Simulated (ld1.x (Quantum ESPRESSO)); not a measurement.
LDA (PZ) ultrasoft dataset for radium, scalar-relativistic all-electron reference.

The input file (ld1.x (Quantum ESPRESSO) 7.5):

```
&input
   title='Ra', zed=88., rel=1, dft='PZ', iswitch=3,
   config='[Rn] 6d0 7s2 7p0',
   nld=3, rlderiv=3.85, eminld=-3.0, emaxld=5.0, deld=0.02
 /
 &inputp
   pseudotype=3, tm=.true., lloc=-1, rcloc=1.05,
   nlcc=.false.,
   which_augfun='PSQ', rmatch_augfun=0.85,
   file_pseudopw='Ra.UPF', file_wfcaegen='ae.wfc', file_wfcncgen='nc.wfc', file_beta='beta', file_chi='chi', file_wfcusgen='us.wfc'
 /
6
7S  1  0   2.00   0.00  2.75  3.55  0.0
7S  1  0   0.00   0.35  2.75  3.55  0.0
6P  2  1   6.00   0.00  2.85  3.15  0.0
7P  3  1   0.00   0.00  2.85  3.15  0.0
6D  3  2   0.00   0.00  0.80  1.10  0.0
6D  3  2   0.00   1.90  0.80  1.10  0.0
 &test
   configts(1)='6p6 6d0 7s2 7p0'
 /
```

Command:

```bash
ld1.x < Ra.in > Ra.out
```

The program printed (shortened: banner, matrices, multipoles, cross overlaps and the repeated all-electron block are left out):

```
[... start of the log left out ...]

      Local pseudo, rcloc= 1.049 Estimated cut-off energy=    22.51 Ry
      Wfc-us  7S rcutus= 3.570  Estimated cut-off energy=     9.49 Ry
      Wfc-us  7S rcutus= 3.570  Estimated cut-off energy=     4.08 Ry
      Wfc-us  6P rcutus= 3.151  Estimated cut-off energy=     8.56 Ry
      Wfc-us  7P rcutus= 3.151  Estimated cut-off energy=    15.60 Ry
      Wfc-us  6D rcutus= 1.103  Estimated cut-off energy=   114.09 Ry
      Wfc-us  6D rcutus= 1.103  Estimated cut-off energy=   126.26 Ry

     Q pseudized with Bessel functions
     Expected ecutrho=     551.2789 due to l1=  2   l2=  2

       Warning: n=1, l=0 expected 0 nodes, found 1
       Setting wfc to zero for this iteration
       (This warning will only be printed once per wavefunction)

       Zero norm: self consistency problem; state:  3 (l=  0, j=0.0)

     ------------------- End of pseudopotential generation -------------------

     Computing logarithmic derivative in   3.87263

       Warning: n=2, l=1 expected 0 nodes, found 2
       Setting wfc to zero for this iteration
       (This warning will only be printed once per wavefunction)

       Zero norm: self consistency problem; state:  1 (l=  1, j=0.0)
       Zero norm: self consistency problem; state:  3 (l=  0, j=0.0)
       Zero norm: self consistency problem; state:  3 (l=  0, j=0.0)

 %%%%%%%%%%%%%%%%%%%%%%%%%%%%%%%%%%%%%%%%%%%%%%%%%%%%%%%%%%%%%%%%%%%%%%%%%%%%%%
     Error in routine chargeps (1):
     negative rho
 %%%%%%%%%%%%%%%%%%%%%%%%%%%%%%%%%%%%%%%%%%%%%%%%%%%%%%%%%%%%%%%%%%%%%%%%%%%%%%

     stopping ...
```

The run stopped because the pseudo-density turned negative during the self-consistent test, most likely because a state had been found with a wrong node count and its wave set to zero before.

The run took about 0.6 s on one core of a shared server CPU.
